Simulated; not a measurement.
## Which is lower?

Two relaxed structures of CH3BS2, singlet (PBE0-D4/def2-TZVP; forces vanish, vibrations not checked).

A:

| atom | x (Å) | y (Å) | z (Å) |
| --- | --- | --- | --- |
| S1 | -2.4026 | 0.5498 | 1.0431 |
| B2 | -0.9906 | 0.0771 | 0.1373 |
| C3 | -0.0442 | -0.4044 | -0.6431 |
| S4 | 1.0344 | -1.0996 | -1.6873 |
| H5 | -2.4871 | 1.9142 | 1.0675 |
| H6 | -2.1114 | 0.5242 | 2.3789 |
| H7 | 2.1751 | -0.4590 | -1.3386 |

B:

```json
{"atom": "S1", "x (Å)": "-2.0519", "y (Å)": "0.5565", "z (Å)": "1.0024"}
{"atom": "B2", "x (Å)": "-0.4551", "y (Å)": "-0.0033", "z (Å)": "0.6103"}
{"atom": "C3", "x (Å)": "0.7745", "y (Å)": "-0.5457", "z (Å)": "0.2728"}
{"atom": "S4", "x (Å)": "0.6344", "y (Å)": "-1.0774", "z (Å)": "-1.4149"}
{"atom": "H5", "x (Å)": "-1.8401", "y (Å)": "1.8601", "z (Å)": "0.7338"}
{"atom": "H6", "x (Å)": "1.6804", "y (Å)": "-0.7372", "z (Å)": "0.8293"}
{"atom": "H7", "x (Å)": "1.2578", "y (Å)": "-0.0530", "z (Å)": "-2.0338"}
```

Basis: def2-TZVPP; cores frozen in the correlated methods. B3LYP uses VWN-RPA correlation.

(1) Which structure is lower at CCSD(T), and by how much? (Judge from chemistry; the value comes from the calculation.)

The T1 diagnostic stays at or below 0.020. The restricted Hartree–Fock reference is unstable towards an unrestricted one at one or more of these structures.

Results:

(1) By the calculation: B, by 276.9 kJ/mol (electronic energy, against the other). By their contacts, A is CH₃BS₂ ([SH][C][B][SH2]) and B is CH₃BS₂ ([SH][B][CH][SH]).

All methods give the same order:

| method | E(B) − E(A) (kJ/mol) |
| --- | --- |
| PBE-D4 | -243.0 |
| r2SCAN-D4 | -255.6 |
| PBE0-D4 | -267.4 |
| B3LYP-D4 | -264.6 |
| wB97M-V | -288.1 |
| HF | -329.9 |
| MP2 | -267.8 |
| CCSD | -289.9 |
| CCSD(T) | -276.9 |

Labels in which every atom is bracketed show which atoms are joined, not bond orders.

For scale, one of the runs: CCSD(T)/def2-TZVPP, 188 basis functions, launched by `dft run in.yaml --threads 2 --pin off --events-out ev --progress --plain --max-ram 4352MiB`. The run took 56 s on 2 CPU threads of an Arm Neoverse V1 (shared host), with 1.8 GiB of host memory at its peak.
